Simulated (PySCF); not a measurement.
Core levels of SMILES [OH][Cd][OH], CdH₂O₂

Bonds: Cd1-O2 1.959 Å, Cd1-O4 1.959 Å. O2 carries H3; O4 carries H5.

Level of theory for the core levels: PBE0/pcJ-1 (dyall-v2z on Cd), no solvent, finite nuclei, PBE0-D3(BJ)/def2-SVP geometry (PySCF 2.14 with density-fitted X2C routines).

Spinor energies are not binding energies: they lack relaxation and carry the functional's self-interaction error, while the splittings of deep shells compare well with spectra.

Question: List the spinor energies −ε of Cd1 between 25 eV and 9 keV with their spin–orbit splittings (2c X2C, spin–orbit coupling included (SNSO)).

Answer: 
```csv
shell,−ε (eV),splitting (eV)
2s,3968.1,
2p1/2,3691.1,192.05
2p3/2,3499.1,
3s,750.4,
3p1/2,639.1,34.71
3p3/2,604.4,
3d3/2,408.2,6.94
3d5/2,401.2,
4s,113.06,
4p1/2,76.89,5.91
4p3/2,70.98,
```

Question: What binding energies does ΔSCF with one localised hole give?

Answer: 
```csv
atom,line,binding energy (eV),−ε less binding energy (eV),partner line (eV)
Cd1,3d5/2,411.15,-9.91,3d3/2 418.09
```

−ε falls short of the binding energy where the functional's self-interaction lifts the orbital by more than relaxation lowers the ion. The partner line adds the orbital splitting. Absolute values are off by a few eV, shifts between compounds are better.

The PySCF run behind this (5 atoms in its input) took 27 s (wall time) on one thread of Intel Xeon Platinum 8375C, with a peak memory of 0.88 GiB. The host was shared, so the time is rough.
